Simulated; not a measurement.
C4H9F3OTi⁻, that is Ti(OtBu)F3 with one electron more. Total charge -1; doublet. Geometry r2SCAN-D4/def2-SVP, that of the neutral singlet; atoms count from 1.

```xyz
18

Ti    2.449    0.589    0.609
O     0.884    0.407   -0.142
C    -0.471   -0.063   -0.211
C    -1.210    0.496    1.002
C    -1.055    0.465   -1.519
C    -0.424   -1.589   -0.189
H    -2.262    0.172    0.997
H    -0.742    0.145    1.935
H    -1.183    1.597    0.994
H    -1.031    1.565   -1.533
H    -2.099    0.135   -1.633
H    -0.474    0.093   -2.376
H     0.058   -1.947    0.734
H     0.150   -1.967   -1.049
H    -1.442   -2.007   -0.237
F     3.520    1.472   -0.459
F     3.089   -1.005    0.951
F     2.245    1.442    2.125
```

The highest occupied level of the charge -1 doublet lies above zero (up to 2.57 eV). By energy differences it is unbound by 0.16 eV (vertical, against the charge 0 singlet, at PBE0-D4/def2-SVP) and held by the finite basis.

(1) Estimate the Mulliken populations from the PBE0/def2-SVP orbitals of the program.

(2) Where does the spin sit?

(3) And the Mayer bond orders between heavy atoms (over 0.3)?

## Answers

(1) 
```json
{"atom": "Ti1", "charge (e)": "1.04", "spin (α − β)": "0.94", "d electrons": "2.23"}
{"atom": "O2", "charge (e)": "-0.58", "spin (α − β)": "0.00", "d electrons": "–"}
{"atom": "C3", "charge (e)": "-0.06", "spin (α − β)": "0.02", "d electrons": "–"}
{"atom": "C4", "charge (e)": "0.01", "spin (α − β)": "0.00", "d electrons": "–"}
{"atom": "C5", "charge (e)": "0.02", "spin (α − β)": "-0.01", "d electrons": "–"}
{"atom": "C6", "charge (e)": "0.01", "spin (α − β)": "0.00", "d electrons": "–"}
{"atom": "H7", "charge (e)": "-0.01", "spin (α − β)": "0.00", "d electrons": "–"}
{"atom": "H8", "charge (e)": "0.04", "spin (α − β)": "0.00", "d electrons": "–"}
{"atom": "H9", "charge (e)": "0.02", "spin (α − β)": "0.00", "d electrons": "–"}
{"atom": "H10", "charge (e)": "0.02", "spin (α − β)": "0.00", "d electrons": "–"}
{"atom": "H11", "charge (e)": "-0.01", "spin (α − β)": "0.00", "d electrons": "–"}
{"atom": "H12", "charge (e)": "0.02", "spin (α − β)": "0.00", "d electrons": "–"}
{"atom": "H13", "charge (e)": "0.04", "spin (α − β)": "0.00", "d electrons": "–"}
{"atom": "H14", "charge (e)": "0.02", "spin (α − β)": "0.00", "d electrons": "–"}
{"atom": "H15", "charge (e)": "-0.02", "spin (α − β)": "0.00", "d electrons": "–"}
{"atom": "F16", "charge (e)": "-0.51", "spin (α − β)": "0.00", "d electrons": "–"}
{"atom": "F17", "charge (e)": "-0.52", "spin (α − β)": "0.01", "d electrons": "–"}
{"atom": "F18", "charge (e)": "-0.52", "spin (α − β)": "0.01", "d electrons": "–"}
```
Mulliken values depend strongly on the basis.

(2) Summed by element: Ti 0.94, O 0.00, C 0.01, H 0.02, F 0.03, of 1 unpaired in all. Largest on single atoms: Ti1 0.94, C3 0.02, F17 0.01.

(3) Ti1–O2 0.87 (1.75 Å); Ti1–F16 0.85 (1.75 Å); Ti1–F17 0.83 (1.75 Å); Ti1–F18 0.84 (1.75 Å); O2–C3 1.01 (1.44 Å); C3–C4 1.04 (1.53 Å); C3–C5 1.03 (1.53 Å); C3–C6 1.04 (1.53 Å).
